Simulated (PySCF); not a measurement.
Geometry:
| atom | x (Å) | y (Å) | z (Å) |
| --- | --- | --- | --- |
| Si1 | -1.612 | 0.250 | 0.168 |
| N2 | 0.144 | -0.014 | 0.008 |
| C3 | 1.089 | 0.811 | -0.553 |
| N4 | 2.266 | 0.256 | -0.541 |
| N5 | 2.134 | -0.972 | 0.033 |
| C6 | 0.881 | -1.123 | 0.351 |
| H7 | -1.810 | 1.715 | 0.327 |
| H8 | -2.316 | -0.245 | -1.047 |
| H9 | -2.051 | -0.504 | 1.371 |
| H10 | 0.861 | 1.803 | -0.943 |
| H11 | 0.452 | -2.000 | 0.835 |

Geometry: PBE0-D3(BJ)/def2-SVP; GIAO shifts from PySCF 2.14.0 with density-fitted response routines, gas phase, non-relativistic, averaged over equivalent atoms.

At B3LYP/pcSseg-2 (293 basis functions, 45 s wall time on 1 thread of an Arm Neoverse V1, shared host):
```
   atoms  δ (ppm)
     Si1    -58.0
   N4/N5    385.0
      N2    179.4
   C3/C6    151.3
 H10/H11     7.97
H7/H8/H9     5.08
```

Referencing at the same level of theory: ²⁹Si (σ = 324.61 ppm) and ¹³C (σ = 179.19 ppm) and ¹H (σ = 31.39 ppm) vs TMS; ¹⁵N (σ = 258.52 ppm) against NH3.

What do these become at mPW1PW91/pcSseg-2?

## Answers


```json
{"atoms": "Si1", "δ at mPW1PW91/pcSseg-2": "-52.7", "change": "+5.3"}
{"atoms": "N4/N5", "δ at mPW1PW91/pcSseg-2": "380.9", "change": "-4.1"}
{"atoms": "N2", "δ at mPW1PW91/pcSseg-2": "175.8", "change": "-3.6"}
{"atoms": "C3/C6", "δ at mPW1PW91/pcSseg-2": "151.6", "change": "+0.3"}
{"atoms": "H10/H11", "δ at mPW1PW91/pcSseg-2": "8.02", "change": "+0.05"}
{"atoms": "H7/H8/H9", "δ at mPW1PW91/pcSseg-2": "5.12", "change": "+0.04"}
```

δ = σ(ref) − σ, references computed at the same level: ²⁹Si (σref 340.01) and ¹³C (σref 183.53) and ¹H (σref 31.29) against TMS; ¹⁵N (σref 260.49) vs NH3.

The largest change is at Si1 (silicon bonded to N, 3 H). Cost: 293 basis functions, 43 s wall time on 1 thread of an Arm Neoverse V1, shared host.

Experimental scales use liquid or dissolved standards, which lie at an offset from isolated NH3 (liquid NH3: subtract about 20 ppm). Unscaled 15N shifts of sp2 nitrogen often come out too high even then, by a few to some tens of ppm.
